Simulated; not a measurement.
Species: neutral oganesson. Configuration: [Rn] 5f14 6d10 7s2 7p6 (a chosen configuration; the ground configuration is not known). Calculated with a radial shooting solver on a logarithmic mesh with Libxc functionals: non-relativistic Kohn-Sham, PBE, spin-polarised, spherical densities, point nucleus; relativity is left out, which matters for an element this heavy.

Normalised radial functions P(r) = r R(r), r in bohr:

r	6d
0.0006835	0.0000
0.0009413	0.0000
0.001286	0.0000
0.001771	0.0001
0.002419	0.0002
0.003332	0.0005
0.004552	0.0013
0.006268	0.0031
0.008564	0.0071
0.01179	0.0164
0.01624	0.0360
0.02219	0.0727
0.03056	0.1359
0.04174	0.2196
0.05749	0.2922
0.07853	0.2684
0.1082	0.0597
0.1478	-0.2627
0.2035	-0.3918
0.278	-0.0373
0.3828	0.5006
0.523	0.4424
0.7202	-0.3296
0.9839	-0.9860
1.355	-0.9655
1.851	-0.5348
2.549	-0.1757
3.483	-0.0342
4.796	-0.0032
6.552	-0.0001
9.023	0.0000

6d: eigenvalue -45.248 eV, 3 radial nodes at r = 0.115, 0.284, 0.639 bohr, <r> = 1.27 bohr, 90 % of the charge inside 1.82 bohr.

Time and hardware: the calculation behind this needed 0.36 s of wall time on one thread of AMD EPYC 7R43. The host was shared, so the time is rough.
